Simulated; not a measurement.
Spin states of [RhH4]−, started tetrahedral. Each multiplicity (1, 3, 5) was relaxed separately from this start (or a copy with other small noise):

```xyz
5

Rh     0.0131    -0.0120     0.0071
H     -0.0287    -0.0058     1.7717
H      1.6525    -0.0183    -0.5817
H     -0.7983     1.4253    -0.6015
H     -0.8385    -1.3893    -0.5956
```

Charge -1. Energies are electronic, without zero-point terms. Only these multiplicities were tried. The multiplicity alone is fixed; the spatial state is the one that the search reached.

### Question
Which multiplicity is lowest with CAM-B3LYP/def2-TZVPD with def2 ECPs (unrestricted), and by how much?

### Answer
Singlet < triplet < quintet. The singlet lies lowest; the triplet follows 19.6 kcal/mol above it.

```tsv
state	ΔE (kcal/mol)	<S²>	point group	bonding	Hessian
singlet	0.0	0.00	C2v	same bonds, four-coordinate with largest angles of 179° and 90°	minimum
triplet	19.6	2.01	D2d	same bonds, four-coordinate with largest angles of 140° and 140°	minimum
quintet	60.6	6.00	Td	same bonds, tetrahedral	minimum
```

- singlet: distances Rh1–H2 1.686 Å, Rh1–H3 1.687 Å, Rh1–H4 1.512 Å, Rh1–H5 1.512 Å; angles at Rh1 86, 90, 90, 90, 90, 179°.
- triplet: distances Rh1–H2 1.632 Å, Rh1–H3 1.632 Å, Rh1–H4 1.632 Å, Rh1–H5 1.632 Å; angles at Rh1 97, 97, 97, 97, 140, 140°.
- quintet: distances Rh1–H2 1.702 Å, Rh1–H3 1.702 Å, Rh1–H4 1.702 Å, Rh1–H5 1.702 Å; angles at Rh1 109, 109, 110, 110, 110, 110°.

Spin–orbit coupling is left out, which matters for heavy atoms.
